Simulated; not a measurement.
Problem. Isoelectronic series with 28 electrons, all held in the configuration [Ar] 3d8 4s2, which need not be the ground one along the series. Method: Dirac Kohn-Sham, PBEsol, spin-unpolarised, spherical densities, point nucleus; open shells are shared between the two j in proportion to 2j + 1; computed with a radial shooting solver on a logarithmic mesh with Libxc functionals. Total energies (hartree) and mean radii <r> (bohr):

| ion | E (hartree) | 4s1/2 | 3d5/2 | 3d3/2 | 3p3/2 |
|---|---|---|---|---|---|
| Ni | -1519.27757 | 2.795 | 1.015 | 1.007 | 0.7823 |
| Kr8+ | -2763.53480 | 1.246 | 0.5174 | 0.5144 | 0.5272 |
| Ru16+ | -4414.44180 | 0.8487 | 0.3640 | 0.3611 | 0.3927 |
| Te24+ | -6486.60788 | 0.6462 | 0.2827 | 0.2795 | 0.3121 |
| Nd32+ | -9001.1838 | 0.5205 | 0.2315 | 0.2281 | 0.2585 |
| Er40+ | -11986.6121 | 0.4339 | 0.1961 | 0.1923 | 0.2202 |
| Os48+ | -15480.9850 | 0.3700 | 0.1701 | 0.1659 | 0.1914 |
| Po56+ | -19536.0575 | 0.3204 | 0.1501 | 0.1456 | 0.1690 |
| U64+ | -24224.1640 | 0.2805 | 0.1343 | 0.1294 | 0.1509 |
| Fm72+ | -29650.9681 | 0.2472 | 0.1214 | 0.1161 | 0.1360 |
| Hs80+ | -35981.4569 | 0.2186 | 0.1108 | 0.1051 | 0.1236 |

Estimate the row of Lv88+.

Solution. E (hartree) -43501.4275; 4s1/2 0.1932; 3d5/2 0.1018; 3d3/2 0.09566; 3p3/2 0.1129.

Time and hardware: 12 timed runs behind this took 0.08 to 0.1 s of wall time each (median 0.09 s), on one thread (processor not recorded).
